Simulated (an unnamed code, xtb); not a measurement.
# Isomers of CH2F2Ga in order of energy

3 gas-phase structures of CH2F2Ga, found in a search over its isomers (lower ones may exist). Each was relaxed with GFN2-xTB:

A. `F[CH][GaH][F]`, a doublet
B. a doublet given by its coordinates
C. `[CH2][Ga]([F])[F]`, a doublet

B (Å):

```yaml
atoms:
  - { symbol: C, position_ang: [0.8649, -0.8141, -0.1206] }
  - { symbol: F, position_ang: [-0.1555, -0.4328, 0.7111] }
  - { symbol: F, position_ang: [2.4627, 1.9397, -0.8467] }
  - { symbol: Ga, position_ang: [0.8912, 1.1763, -1.2883] }
  - { symbol: H, position_ang: [1.7817, -0.9071, 0.4569] }
  - { symbol: H, position_ang: [0.5638, -1.7037, -0.6681] }
```

Close contacts (Å): C1–F2 1.37, C1–Ga4 2.31, F3–Ga4 1.80, C1–H5 1.09, C1–H6 1.09.

Question: Estimate their order in r2SCAN-D4/def2-SVP energy at these geometries, lowest first.

Answer: Calculated order at r2SCAN-D4/def2-SVP: C (0.0), B (120.4), A (158.3) kJ/mol.

Energies above the lowest of each column, in kJ/mol; the last columns are at B3LYP-D3(BJ)/def2-SVP geometries and were run for some of them only (a dash: not run or not comparable):

```
structure  GFN2-xTB  HF/STO-3G  r2SCAN-D4/def2-SVP  B3LYP-D3(BJ)/def2-SVP  CCSD(T)/def2-SVP + ΔMP2/def2-TZVPP
        C      33.5      104.7                 0.0                    0.0                                 0.0
        B       0.0        0.0               120.4                   78.7                               114.7
        A     185.7       73.3               158.3                      –                                   –
```

CCSD(T)/def2-SVP + ΔMP2/def2-TZVPP puts C lowest of those it was run on; GFN2-xTB picks B, HF/STO-3G picks B. Some further structures that were screened fall inside this span and aren't listed. Flexible structures stand in one conformer each, not always the lowest. Frequencies (B3LYP-D3(BJ)/def2-SVP) were run for B, C alone. Open shells are spin-unrestricted, some with notable spin contamination. ΔMP2 is the change of the MP2 energy from the smaller to the larger basis.

Programs: unnamed code, xtb 6.7.1.

Wall-clock times with 6 atoms in the input: unnamed code (14 runs), 8.7 s to 4.6 min each. They ran on one thread of AMD EPYC (Zen 3). Each time covers all that its run computed. The hosts were shared, so the times are rough. The unnamed code was a development build.
